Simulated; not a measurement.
Calculated with an electronic-structure code (gas phase, PBE0-D4/def2-TZVP geometries, no zero-point term in ΔE). CBS: MP2 limit from def2 TZ/QZ plus the TZ coupled-cluster correction, frozen cores. This one scheme is used for every species. DFT in def2-TZVPP. One conformer a species, not always the lowest.

Consider the ligand exchange at the Al–C bond: `[SiH3][AlH][CH2]CCl` + PH₃ → `[SiH3][AlH][PH2]` + `CCCl`.

```tsv
level	ΔE (kJ/mol)
PBE0-D4	-65.8
ωB97M-V	-56.8
B2PLYP	-61.5
PBE	-66.5
PBE0	-67.9
MP2/def2-QZVPP	-60.6
SCS-MP2/def2-QZVPP	-59.5
HF/CBS(def2)	-64.4
```

Problem. What does CCSD(T)/CBS give? (Best estimate.)

Solution. The calculation gave: -61.5 kJ/mol. The listed levels differ from it by -4.3, 4.7, 0.0, -5.0, -6.4, 0.9, 2.0, -2.9 kJ/mol.

Largest T1 diagnostic among the species: 0.014.

The D4 term adds +3.3 kJ/mol with B3LYP and +2.2 kJ/mol with PBE0; it sums over pairs of atoms, weighted by their polarisabilities, and B3LYP, whose exchange is more repulsive, gets the larger term. In def2-TZVPP, CCSD(T) changes the Hartree–Fock value by +4.9 kJ/mol (the triples alone add +0.1 kJ/mol) and MP2 changes it by +5.1 kJ/mol.

B3LYP here is the variant with VWN-RPA as its local correlation; programs differ in this.

CCSD(T)/CBS has its own doubt, a few kJ/mol and more with outer-core shells, so smaller differences from it don't rank the levels.

Wall times of runs on species here (4 to 13 atoms): PBE0-D4/def2-TZVPP single point (4 runs), 0.65 to 4.9 s each on 2 to 4 threads; PBE0-D4/def2-TZVP vibrational analysis (3 runs), 8.5 s to 1.9 min each on 2 threads. The processor was Arm Neoverse V1 (where recorded). Some hosts were shared, and the program was a development build.
